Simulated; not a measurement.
Consider the formal exchange of groups at the Si–C bond: `NC(N)([SiH3])S` + `C[NH][SnH3]` → `C[NH][SnH2][SiH3]` + `NC(N)S`.

Calculated with an electronic-structure code (gas phase, PBE0-D4/def2-TZVP geometries, no zero-point term in ΔE). CCSD(T)/CBS adds triple-zeta CCSD(T) − MP2 to the extrapolated MP2 energy (def2 sets, frozen cores). DFT in def2-TZVPP. B3LYP here is the variant with VWN-RPA as its local correlation; programs differ in this. Elements past krypton have def2 core potentials. For Sn outer-core shells are correlated without core-valence functions, which leaves a few kJ/mol of doubt a bond. Each species was taken in one conformer, which may not be the lowest.

```tsv
level	ΔE (kJ/mol)	difference from CCSD(T)/CBS
PBE-D4	-54.2	-1.4
r2SCAN-D4	-50.7	2.1
PBE0-D4	-55.9	-3.1
B3LYP-D4	-49.6	3.2
ωB97X-V	-50.3	2.5
ωB97M-V	-47.0	5.8
B2PLYP	-52.8	0.0
PBE	-58.7	-5.9
r2SCAN	-51.5	1.3
PBE0	-59.5	-6.7
B3LYP	-57.1	-4.3
HF/def2-TZVPP	-57.1	-4.3
MP2/def2-TZVPP	-47.4	5.4
SCS-MP2/def2-TZVPP	-47.9	4.9
CCSD/def2-TZVPP	-52.4	0.4
CCSD(T)/def2-TZVPP	-49.9	2.9
HF/def2-QZVPP	-56.7	-3.9
MP2/def2-QZVPP	-48.9	3.9
SCS-MP2/def2-QZVPP	-49.4	3.4
HF/CBS(def2)	-56.6	-3.8
MP2/CBS(def2)	-50.3	2.5
CCSD/CBS(def2)	-55.3	-2.5
CCSD(T)/CBS	-52.8	0
```

Largest T1 diagnostic among the species: 0.013.

The D4 term adds +7.5 kJ/mol with B3LYP and +3.6 kJ/mol with PBE0; it sums over pairs of atoms, weighted by their polarisabilities, and B3LYP, whose exchange is more repulsive, gets the larger term. In def2-TZVPP, CCSD(T) changes the Hartree–Fock value by +7.2 kJ/mol (the triples alone add +2.5 kJ/mol) and MP2 changes it by +9.7 kJ/mol.

CCSD(T)/CBS has its own doubt, a few kJ/mol and more with outer-core shells, so smaller differences from it don't rank the levels.

Wall-clock times of runs on species here (10 to 13 atoms): PBE-D4/def2-TZVPP single point (4 runs), 2.7 to 3.5 s each; r2SCAN-D4/def2-TZVPP single point (4 runs), 4.1 to 7 s each; MP2/def2-QZVPP single point (4 runs), 19 to 44 s each; CCSD(T)/def2-TZVPP single point (4 runs), 81 s to 5.3 min each. They ran on 2 to 4 threads of Arm Neoverse V1 (where recorded). Some hosts were shared with other jobs. The program was a development build.
